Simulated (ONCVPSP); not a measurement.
# Pseudopotential generation for cobalt: ONCV, PBEsol, scalar-relativistic.

ONCVPSP 4.0.1 input, shortened (lines: element, Z, core and valence counts, functional; n l f; lmax; l rc ep ncon nbas qcut; lloc lpopt rc5 dvloc0; l nproj debl; icmod fcfact rcfact), PBEsol, scalar-relativistic:

```
  Co 27.00    3    3  -116133      upf
    1    0    2.00
    2    0    2.00
    2    1    6.00
    3    0    2.00
    3    1    6.00
    3    2    6.00
    2
    0    1.00    0.00    3    6   15.70
    1    0.80    0.00    3    7   11.60
    2    1.55    0.00    4    9    9.00
    4    5    0.65    0.00
    0    2    1.50
    1    2    1.80
    2    3    3.40
    3    3.00    1.75
```

In the s channel the program set the typed energies aside and used -5.161, 0.250 Ha. In the p channel the program set the typed energies aside and used -3.807, 0.250 Ha.

All-electron outer shells of the reference configuration (PBEsol, scalar-relativistic, ld1.x):

```json
{"shell": "3s", "level (eV)": "-140.43", "outermost node (bohr)": "0.31", "outermost maximum (bohr)": "0.66"}
{"shell": "3p", "level (eV)": "-103.59", "outermost node (bohr)": "0.28", "outermost maximum (bohr)": "0.67"}
{"shell": "3d", "level (eV)": "-45.13", "outermost node (bohr)": "–", "outermost maximum (bohr)": "0.66"}
```

Question: Does the generator finish with these settings?

Answer: Yes, a potential is produced and its reference levels are reproduced.

Question: Estimate the cutoffs (Ha) at which the residual kinetic energy of the hardest occupied pseudo-wave falls to 1 and 0.1 mHa per electron.

Answer: 66 Ha and 100 Ha.

Question: Does the potential have ghost states?

Answer: No bound ghost flagged; GHOST(+) flags only above 600 eV.

Question: Tests: 3s2 3p6 3d7 4s2; 3s2 3p6 3d7 4s1; 3s2 3p6 3d7; 3s2 3p6 3d7 4s1.5. Which has the largest error in its energy relative to the reference configuration, and how large is it?

Answer: 3s2 3p6 3d7, with +109 meV (all-electron minus pseudo) on -35.84 eV.

Timing: the ONCVPSP run behind this took 6.5 s of wall time on one thread (processor not recorded).
